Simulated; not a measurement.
# A relaxation, step by step

C₂H₈BFO, closed shell, PBE0-D4/def2-TZVP. Settings:

```yaml
hamiltonian: {xc: pbe0, dispersion: d4}
relax: {f_tol: 0.005, max_steps: 200}
```

Start, a step off a saddle point along its unstable mode:

B1  (0.152, -0.123, -0.088)
F2  (-0.897, 0.882, -1.540)
C3  (1.116, 1.022, 0.390)
C4  (-1.003, -0.706, 0.806)
H5  (-0.439, 0.307, -1.785)
O6  (0.560, -0.840, -1.226)
H7  (1.697, 1.475, -0.418)
H8  (1.829, 0.505, 1.045)
H9  (0.659, 1.817, 0.983)
H10  (-1.511, 0.015, 1.448)
H11  (-0.493, -1.418, 1.465)
H12  (-1.764, -1.261, 0.250)
H13  (0.095, -1.675, -1.331)
(Å)

```
step  energy less the last (meV)  largest force component (eV/Å)
   1                      1772.1                          12.930
   3                       338.6                           0.543
   5                       204.9                           0.832
   7                       131.1                           0.244
   9                        87.0                           0.447
  11                        46.6                           0.276
  13                        27.8                           0.573
  15                        13.5                           0.212
  17                         5.4                           0.169
  19                         2.4                           0.076
  21                         1.6                           0.010
  23                         1.5                           0.006
  25                         1.2                           0.036
  27                         1.1                           0.058
  29                         0.7                           0.029
  31                         0.4                           0.014
  33                         0.1                           0.012
  35                         0.0                           0.010
  37                         0.0                           0.003
  39                         0.0                           0.003
```

Step 15, positions (Å) and forces (eV/Å):

| atom | x | y | z | Fx | Fy | Fz |
| --- | --- | --- | --- | --- | --- | --- |
| B1 | -0.019 | -0.203 | 0.130 | -0.013 | -0.042 | -0.072 |
| F2 | 0.065 | 1.291 | -3.108 | 0.000 | -0.212 | 0.207 |
| C3 | 0.954 | 0.975 | 0.455 | 0.016 | 0.002 | 0.006 |
| C4 | -0.777 | -1.030 | 1.229 | 0.026 | -0.003 | -0.003 |
| H5 | 0.012 | 0.618 | -2.447 | 0.010 | 0.167 | -0.165 |
| O6 | -0.185 | -0.519 | -1.203 | 0.098 | 0.197 | 0.083 |
| H7 | 1.390 | 1.438 | -0.431 | -0.008 | -0.001 | 0.008 |
| H8 | 1.768 | 0.625 | 1.100 | -0.018 | 0.010 | -0.010 |
| H9 | 0.437 | 1.751 | 1.031 | 0.004 | -0.003 | -0.006 |
| H10 | -1.268 | -0.367 | 1.947 | 0.006 | -0.009 | -0.005 |
| H11 | -0.055 | -1.615 | 1.813 | -0.014 | 0.018 | -0.013 |
| H12 | -1.527 | -1.726 | 0.842 | 0.007 | 0.002 | 0.003 |
| H13 | -0.795 | -1.241 | -1.357 | -0.113 | -0.126 | -0.034 |

Last step (39):

B1  (-0.113, -0.149, 0.142)
F2  (0.502, 1.077, -3.148)
C3  (0.871, 1.025, 0.447)
C4  (-0.691, -1.105, 1.243)
H5  (0.131, 0.561, -2.454)
O6  (-0.472, -0.325, -1.176)
H7  (1.383, 1.405, -0.439)
H8  (1.612, 0.751, 1.203)
H9  (0.299, 1.857, 0.877)
H10  (-0.991, -0.551, 2.137)
H11  (0.103, -1.788, 1.572)
H12  (-1.536, -1.720, 0.920)
H13  (-1.098, -1.038, -1.325)
(Å)

Hardware: 8 CPU threads of a Oxide Virtual Turin-like, shared host. Wall time about 50 s.
